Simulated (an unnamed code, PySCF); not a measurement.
Gas-phase reaction 2 R1 → P1, each structure at its B3LYP-D3(BJ)/def2-TZVP stationary point, reached from a drawn start (curvature not checked).
R1, CoI2 (SMILES [I][Co][I]) (charge 0, multiplicity 4):
```xyz
3

Co     0.00001     0.00008    -0.00236
I      2.43101    -0.00370     0.00963
I     -2.43102     0.00362    -0.00727
```
P1, Co2I4 (SMILES [I][Co]1[I][Co]([I])[I]1) (charge 0, multiplicity 7):
```xyz
6

Co     1.71858     0.00394    -0.01251
Co    -1.71865    -0.00467    -0.00298
I     -0.00510     2.00566    -0.02607
I      0.00510    -2.00651     0.00283
I      4.17069     0.01241     0.01375
I     -4.17072    -0.01073     0.02499
```

P less R. No zero-point or thermal terms; open shells are unrestricted; no spin–orbit coupling. The spin states of the d-block species are the ones drawn and need not be the lowest.

Cores are frozen in the correlated methods. In cc and def2 sets filled d and f shells under p-block atoms count as core.

Codes used: unnamed code (Gaussian orbitals); PySCF for the D3/D4 terms. Each number belongs to the level named beside it. Elements past Kr take the def2 small-core potentials, without spin–orbit coupling.

```
level                     reaction energy (kcal/mol)
------------------------  --------------------------
HF/def2-TZVPP                                 -20.74
BLYP-D4/def2-TZVPP                            -29.98
revPBE-D4/def2-TZVPP                          -32.35
B3LYP/def2-TZVPP                              -22.98
B3LYP-D4/def2-TZVPP                           -30.12
PBE0-D3(BJ)/def2-TZVPP                        -34.31
wB97X-V/def2-TZVPP                                 …
B2PLYP-D3(BJ)/def2-TZVPP                           …
MP2/def2-SVP                                       …
```

Fill in the missing entries.


- wB97X-V/def2-TZVPP, reaction energy (kcal/mol): -34.07
- B2PLYP-D3(BJ)/def2-TZVPP, reaction energy (kcal/mol): -31.91
- MP2/def2-SVP, reaction energy (kcal/mol): -29.82

The unnamed code is an electronic-structure program.
